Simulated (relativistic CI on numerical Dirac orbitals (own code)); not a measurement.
Computed by Dirac-Coulomb-Breit CI, orbitals from a KLI potential per configuration, a model potential for QED, unscaled Slater integrals (own radial code, finite nucleus).

CI space: 1s2, 1s 2s, 1s 2p, 1s 3s, 1s 3p, 1s 3d, 1s 4s, 1s 4p, 1s 4d, 1s 4f, 1s 5s, 1s 5p, 1s 5d, 1s 5f, 1s 5g, 1s 6s, 1s 6p, 1s 6d, 2s2. Levels of other configurations are missing.

At this charge energies of transitions that change n are usually good to better than 1 %, and those within a shell (Δn = 0) to a few per cent.

Outline of the computed level scheme of Fr LXXXVI. Lowest level of each configuration: 1s2 1S_0 at 0 eV; 1s 2s 3S_1 at 84493 eV; 1s 2p 3P°_1 at 84633 eV; 1s 3s 3S_1 at 101204 eV; 1s 3p 3P°_1 at 101241 eV; 1s 3d 3D_2 at 102245 eV; 1s 4s 3S_1 at 106888 eV; 1s 4p 3P°_1 at 106903 eV; 1s 4d 3D_2 at 107322 eV.

Some strong electric-dipole decays among the lowest 27 levels: 1s 2p 1P°_1 → 1s2 1S_0 (4.1e+16 s⁻¹); 1s 2p 3P°_1 → 1s2 1S_0 (2.4e+16 s⁻¹); 1s 3p 1P°_1 → 1s2 1S_0 (1.2e+16 s⁻¹); 1s 3p 3P°_1 → 1s2 1S_0 (5.5e+15 s⁻¹); 1s 4p 1P°_1 → 1s2 1S_0 (4.9e+15 s⁻¹); 1s 3d 3D_3 → 1s 2p 3P°_2 (3.5e+15 s⁻¹); 1s 3d 3D_2 → 1s 2p 3P°_1 (3.5e+15 s⁻¹); 1s 3d 1D_2 → 1s 2p 1P°_1 (3.1e+15 s⁻¹).

LS names give the leading component of a level, which can be under half, so a name can repeat, a term be missing and a line seem to break the LS rules.

Cost: a run of the calculation behind this took 1.5 s of wall time on one thread (processor not recorded).
